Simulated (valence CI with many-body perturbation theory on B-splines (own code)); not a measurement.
E1 transitions of Es LXXXV

Calculated by valence CI with perturbative core correlation (CI+MBPT): five valence electrons over a frozen Dirac-Fock core [Ne], a basis of 9 s, 9 p, 8 d, 6 f, 3 g, 1 h functions for each j, with the one-electron correlation potential Σ1 (screened to all orders), the two-electron term Σ2, the three-electron term Σ3, Breit, model QED; selected single and double excitations, second order for the rest (own B-spline code, finite nucleus).

No measured spectrum was set against this ion. As an estimate, large intervals hold to a few tenths of a per cent, small ones and those within an open d or f shell to about a per cent. Among the levels kept, up to 620 cm⁻¹ of a level comes from second order outside the variational space, and about a tenth of that is noise between levels of different J, which matters for small intervals.

Lines 51 to 100 of 226 in falling wavelength, among levels below 2602.1 eV, chosen from the strongest by gf and those to the six lowest levels. Wavelengths and rates use the calculated energies. Electric multipoles are in the length gauge, E1 and E2 with the static RPA response of the core. Weak lines are less certain than strong ones. Lines between different terms over intervals too small for the method are left out, as are lines whose strength nearly cancels. The highest levels of a list are the least certain.

Levels are named by their leading jj configuration (3d3/2^4 stands for four electrons in 3d with j = 3/2), which in mixed levels can hold well under half, so a name can repeat and another be missing. Letters in brackets count levels of one name in rising energy.

```
λ vac (nm)                               Upper                               Lower   A (s⁻¹)  S (a.u.) with core polarisation  S without
     3.942  (3s^2 3p1/2 3d3/2 3d5/2) J=5/2 [b]  (3s^2 3p1/2 3p3/2 3d5/2) J=7/2 [b]  6.59e+10                         1.20e-02   1.21e-02
     3.923  (3s 3p1/2^2 3p3/2 3d3/2) J=3/2 [b]  (3s^2 3p1/2 3p3/2 3d3/2) J=3/2 [b]  4.06e+10                         4.83e-03   4.89e-03
     3.914  (3s^2 3p1/2 3p3/2 3d3/2) J=3/2 [a]          (3s^2 3p1/2 3p3/2^2) J=3/2  3.72e+10                         4.41e-03   4.46e-03
     3.891  (3s 3p1/2^2 3p3/2 3d3/2) J=3/2 [b]  (3s^2 3p1/2 3p3/2 3d3/2) J=1/2 [a]  3.78e+10                         4.39e-03   4.44e-03
     3.884          (3s 3p1/2^2 3d3/2^2) J=5/2          (3s^2 3p1/2 3d3/2^2) J=5/2  3.55e+10                         6.16e-03   6.23e-03
     3.868          (3s^2 3p1/2 3d3/2^2) J=5/2  (3s^2 3p1/2 3p3/2 3d3/2) J=3/2 [b]  1.30e+10                         2.23e-03   2.25e-03
     3.859  (3s 3p1/2^2 3p3/2 3d5/2) J=7/2 [a]  (3s^2 3p1/2 3p3/2 3d5/2) J=7/2 [a]  1.11e+10                         2.53e-03   2.56e-03
     3.837  (3s 3p1/2^2 3p3/2 3d5/2) J=7/2 [b]      (3s^2 3p1/2 3p3/2 3d5/2) J=9/2  8.42e+10                         1.88e-02   1.90e-02
     3.833      (3s^2 3p1/2 3d3/2 3d5/2) J=9/2  (3s^2 3p1/2 3p3/2 3d5/2) J=7/2 [b]  6.07e+09                         1.69e-03   1.70e-03
     3.830          (3s 3p1/2^2 3d3/2^2) J=5/2  (3s 3p1/2^2 3p3/2 3d3/2) J=3/2 [b]  4.75e+10                         7.90e-03   7.99e-03
     3.825  (3s^2 3p1/2 3p3/2 3d3/2) J=3/2 [b]          (3s^2 3p1/2 3p3/2^2) J=5/2  7.22e+10                         7.98e-03   8.07e-03
     3.814  (3s^2 3p1/2 3d3/2 3d5/2) J=3/2 [a]  (3s^2 3p1/2 3p3/2 3d5/2) J=5/2 [b]  1.12e+10                         1.23e-03   1.24e-03
     3.804  (3s 3p1/2^2 3p3/2 3d3/2) J=3/2 [b]  (3s^2 3p1/2 3p3/2 3d3/2) J=5/2 [a]  5.23e+10                         5.69e-03   5.75e-03
     3.783          (3s 3p1/2^2 3p3/2^2) J=1/2          (3s^2 3p1/2 3p3/2^2) J=3/2  4.12e+05                         2.20e-08   2.18e-08
     3.763  (3s^2 3p1/2 3p3/2 3d3/2) J=5/2 [a]          (3s^2 3p1/2 3p3/2^2) J=3/2  1.20e+09                         1.90e-04   1.92e-04
     3.752          (3s^2 3p1/2 3d3/2^2) J=5/2  (3s^2 3p1/2 3p3/2 3d3/2) J=5/2 [a]  7.52e+09                         1.18e-03   1.19e-03
     3.751      (3s^2 3p1/2 3p3/2 3d3/2) J=7/2          (3s^2 3p1/2 3p3/2^2) J=5/2  5.51e+09                         1.15e-03   1.16e-03
     3.746  (3s 3p1/2^2 3p3/2 3d3/2) J=5/2 [a]          (3s 3p1/2^2 3p3/2^2) J=5/2  7.64e+09                         1.19e-03   1.20e-03
     3.719  (3s 3p1/2^2 3p3/2 3d3/2) J=3/2 [a]          (3s 3p1/2^2 3p3/2^2) J=5/2  3.72e+10                         3.78e-03   3.82e-03
     3.700  (3s^2 3p1/2 3d3/2 3d5/2) J=5/2 [a]  (3s^2 3p1/2 3p3/2 3d5/2) J=3/2 [a]  1.50e+10                         2.24e-03   2.27e-03
     3.695  (3s 3p1/2^2 3p3/2 3d3/2) J=1/2 [b]  (3s^2 3p1/2 3p3/2 3d3/2) J=3/2 [b]  1.32e+11                         6.58e-03   6.66e-03
     3.693          (3s^2 3p1/2^2 3d3/2) J=3/2          (3s^2 3p1/2^2 3p3/2) J=3/2  2.60e+10                         2.59e-03   2.61e-03
     3.688          (3s 3p1/2^2 3d3/2^2) J=1/2  (3s 3p1/2^2 3p3/2 3d3/2) J=1/2 [b]  6.97e+10                         3.45e-03   3.49e-03
     3.682  (3s^2 3p1/2 3p3/2 3d3/2) J=1/2 [a]          (3s^2 3p1/2 3p3/2^2) J=3/2  1.35e+10                         6.64e-04   6.70e-04
     3.662  (3s 3p1/2^2 3p3/2 3d5/2) J=3/2 [b]  (3s^2 3p1/2 3p3/2 3d5/2) J=5/2 [a]  2.28e+10                         2.21e-03   2.24e-03
     3.661  (3s 3p1/2^2 3p3/2 3d3/2) J=3/2 [b]  (3s^2 3p1/2 3p3/2 3d3/2) J=3/2 [a]  1.78e+10                         1.73e-03   1.75e-03
     3.653  (3s^2 3p1/2 3p3/2 3d3/2) J=3/2 [b]          (3s^2 3p1/2 3p3/2^2) J=3/2  2.43e+08                         2.34e-05   2.40e-05
     3.644  (3s 3p1/2^2 3p3/2 3d5/2) J=7/2 [b]  (3s^2 3p1/2 3p3/2 3d5/2) J=7/2 [a]  3.88e+10                         7.40e-03   7.49e-03
     3.636          (3s^2 3p1/2 3d3/2^2) J=1/2  (3s^2 3p1/2 3p3/2 3d3/2) J=1/2 [b]  3.97e+10                         1.88e-03   1.90e-03
     3.599          (3s 3p1/2^2 3d3/2^2) J=3/2  (3s 3p1/2^2 3p3/2 3d3/2) J=3/2 [a]  3.17e+10                         2.92e-03   2.95e-03
     3.589          (3s 3p1/2^2 3d3/2^2) J=5/2      (3s 3p1/2^2 3p3/2 3d3/2) J=7/2  2.00e+10                         2.74e-03   2.77e-03
     3.566      (3s 3p1/2^2 3p3/2 3d3/2) J=7/2          (3s 3p1/2^2 3p3/2^2) J=5/2  1.37e+10                         2.46e-03   2.49e-03
     3.515  (3s 3p1/2^2 3p3/2 3d3/2) J=5/2 [b]      (3s^2 3p1/2 3p3/2 3d3/2) J=7/2  3.14e+10                         4.03e-03   4.09e-03
     3.485          (3s 3p1/2^2 3d3/2^2) J=1/2  (3s 3p1/2^2 3p3/2 3d3/2) J=3/2 [b]  3.00e+10                         1.25e-03   1.26e-03
     3.458  (3s^2 3p1/2 3d3/2 3d5/2) J=7/2 [a]  (3s^2 3p1/2 3p3/2 3d5/2) J=7/2 [a]  7.84e+09                         1.28e-03   1.29e-03
     3.447      (3s^2 3p1/2 3d3/2 3d5/2) J=9/2      (3s^2 3p1/2 3p3/2 3d5/2) J=9/2  3.11e+10                         6.28e-03   6.34e-03
     3.423          (3s 3p1/2^2 3d3/2^2) J=5/2  (3s 3p1/2^2 3p3/2 3d3/2) J=5/2 [a]  1.61e+10                         1.91e-03   1.93e-03
     3.359  (3s 3p1/2^2 3p3/2 3d3/2) J=5/2 [b]  (3s^2 3p1/2 3p3/2 3d3/2) J=5/2 [a]  1.46e+10                         1.64e-03   1.66e-03
     3.345          (3s^2 3p1/2 3d3/2^2) J=3/2  (3s^2 3p1/2 3p3/2 3d3/2) J=5/2 [b]  2.35e+10                         1.73e-03   1.75e-03
     3.289  (3s^2 3p1/2 3p3/2 3d3/2) J=1/2 [b]          (3s^2 3p1/2 3p3/2^2) J=1/2  7.05e+09                         2.48e-04   2.52e-04
     3.274  (3s^2 3p1/2 3p3/2 3d3/2) J=5/2 [b]          (3s^2 3p1/2 3p3/2^2) J=5/2  7.43e+09                         7.71e-04   7.80e-04
     3.234  (3s^2 3p1/2 3p3/2 3d3/2) J=3/2 [c]          (3s^2 3p1/2 3p3/2^2) J=1/2  3.30e+09                         2.20e-04   2.22e-04
     3.228  (3s^2 3p1/2 3d3/2 3d5/2) J=5/2 [c]  (3s^2 3p1/2 3p3/2 3d5/2) J=7/2 [b]  1.19e+10                         1.18e-03   1.20e-03
     3.164          (3s 3p1/2^2 3d3/2^2) J=1/2  (3s 3p1/2^2 3p3/2 3d3/2) J=3/2 [a]  3.13e+10                         9.79e-04   9.89e-04
     3.147  (3s^2 3p1/2 3p3/2 3d3/2) J=5/2 [b]          (3s^2 3p1/2 3p3/2^2) J=3/2  1.56e+09                         1.44e-04   1.45e-04
     3.050  (3s^2 3p1/2 3p3/2 3d3/2) J=3/2 [c]          (3s^2 3p1/2 3p3/2^2) J=5/2  1.48e+10                         8.28e-04   8.41e-04
     2.985  (3s^2 3p1/2 3p3/2 3d3/2) J=1/2 [b]          (3s^2 3p1/2 3p3/2^2) J=3/2  1.80e+10                         4.73e-04   4.78e-04
     2.940  (3s^2 3p1/2 3p3/2 3d3/2) J=3/2 [c]          (3s^2 3p1/2 3p3/2^2) J=3/2  1.77e+09                         8.85e-05   9.02e-05
     2.936  (3s^2 3p1/2 3d3/2 3d5/2) J=7/2 [b]      (3s^2 3p1/2 3p3/2 3d5/2) J=9/2  1.04e+10                         1.04e-03   1.05e-03
     2.269  (3s 3p1/2^2 3p3/2 3d5/2) J=3/2 [a]  (3s^2 3p1/2 3p3/2 3d3/2) J=3/2 [c]  6.81e+10                         1.57e-03   1.58e-03
```

The calculation behind this took 2.6 min on one thread of Arm Neoverse V2. The host was shared with other jobs.
